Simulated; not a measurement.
All-electron atom: At XIII in [Xe] 4f14 5d5. All-electron calculation, Dirac Kohn-Sham, PBE, spin-unpolarised, spherical densities, finite nucleus; open shells are shared between the two j in proportion to 2j + 1; Fermi nuclear charge, rms radius 5.5391 fm. Program: a radial shooting solver on a logarithmic mesh with Libxc functionals.

Unscreened Slater integrals over Kohn-Sham orbitals (eV). Large and small components are both included.

integral          value
F0(5d5/2,5d5/2)  24.410
F2(5d5/2,5d5/2)  13.101
F4(5d5/2,5d5/2)  8.9773
F0(5d5/2,5d3/2)  24.675
F2(5d5/2,5d3/2)  13.229
G2(5d5/2,5d3/2)  13.202
G4(5d5/2,5d3/2)  9.0460
F0(5d5/2,5p3/2)  25.922
F2(5d5/2,5p3/2)  13.740
G1(5d5/2,5p3/2)  17.196
G3(5d5/2,5p3/2)  10.903
F0(5d5/2,5p1/2)  26.739
G3(5d5/2,5p1/2)  10.209
F0(5d3/2,5d3/2)  24.954
F2(5d3/2,5d3/2)  13.381
F0(5d3/2,5p3/2)  26.260
F2(5d3/2,5p3/2)  13.997
G1(5d3/2,5p3/2)  17.670
G3(5d3/2,5p3/2)  11.208
F0(5d3/2,5p1/2)  27.126
G1(5d3/2,5p1/2)  16.870
F0(5p3/2,5p3/2)  27.861
F2(5p3/2,5p3/2)  15.131
F0(5p3/2,5p1/2)  28.960
G2(5p3/2,5p1/2)  15.155
F0(5p1/2,5p1/2)  30.278

The run behind this needed 0.22 s on one thread (processor not recorded).
